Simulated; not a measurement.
The gradient vanishes at this geometry of Ti(OH)4.

```xyz
9

Ti    -0.1349     0.0800    -0.0265
O      0.7848     0.3681     1.5213
H      1.4687    -0.2059     1.8998
O      0.2647     1.3465    -1.2705
H      0.9437     2.0372    -1.2196
O     -1.9345     0.1537     0.2853
H     -2.4294    -0.3811     0.9254
O      0.3367    -1.5760    -0.6253
H      0.7000    -1.8223    -1.4896
```
Charge 0, spin multiplicity 1.

### Question
Is this stationary point a minimum or a saddle point for PBE/def2-TZVP, restricted? Give the evidence from the Hessian.

### Answer
Minimum. Vibrational wavenumbers (cm⁻¹): 74, 163, 173, 180, 191, 203, 241, 263, 292, 443, 450, 464 (the lowest ones). Another start of this set ends 0.022 eV lower at this level (tetrahedral; that end against this one: another conformation, H–O–Ti–O torsions 14/15/105° against 4/6/7/56/62/111°; S4).
